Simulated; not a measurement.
Reactions of `FCB(Cl)O[SiH3]`.

Calculated with an electronic-structure code (gas phase, PBE0-D4/def2-TZVP geometries, no zero-point term in ΔE). CBS: MP2 limit from def2 TZ/QZ plus the TZ coupled-cluster correction, frozen cores. This one scheme is used for every species, atoms too. DFT in def2-TZVPP. B3LYP here is the variant with VWN-RPA as its local correlation; programs differ in this. Open shells (•) are unrestricted, without spin–orbit coupling. Spin–orbit coupling would lower the free atoms: a little for B, C, Cl, F, O, Si. For Ga outer-core shells are correlated without core-valence functions, so the limit isn't a true one: a few kJ/mol of doubt a bond, and 10 to 20 or more in all where bonds break to atoms. Scalar relativity is left out up to krypton. Each species was taken in one conformer, which may not be the lowest.

| reaction | HF/CBS(def2) (kcal/mol) | B3LYP-D4 (kcal/mol) | CCSD(T)/CBS(def2) (kcal/mol) |
| --- | --- | --- | --- |
| `FCB(Cl)O[SiH3]` + H₂ → `FCBCl` + silanol | 26.5 | 30.0 | 29.3 |
| `FCB(Cl)O[SiH3]` + `[GaH3]` → `FC[B](Cl)[GaH2]` + silanol | 40.0 | 35.2 | 33.4 |
| `FCB(Cl)O[SiH3]` → B• + C• + Cl• + F• + 5 H• + O• + Si• | 744.8 | 988.5 | 990.1 |
| `FCB(Cl)O[SiH3]` + `OC(F)[SiH3]` → `FCOC(F)[SiH3]` + `[SiH3]OBCl` | 6.1 | 8.3 | 8.5 |
| `FCB(Cl)O[SiH3]` + H₂ → `[SiH3]OBCl` + fluoromethane | -10.8 | -5.2 | -5.4 |
| `FCB(Cl)O[SiH3]` + H₂O → `OB(Cl)O[SiH3]` + fluoromethane | -35.3 | -31.0 | -29.8 |

Largest T1 diagnostic: 0.014, for B•.

Wall-clock times of runs on species here (2 to 12 atoms): PBE0-D4/def2-TZVPP single point (12 runs), 0.05 to 6.5 s each; PBE0-D4/def2-TZVP vibrational analysis (10 runs), 0.15 s to 5.1 min each. They ran on 2 to 4 threads of various Arm Neoverse and Intel Xeon processors (where recorded). Some hosts were shared, and the program was a development build.
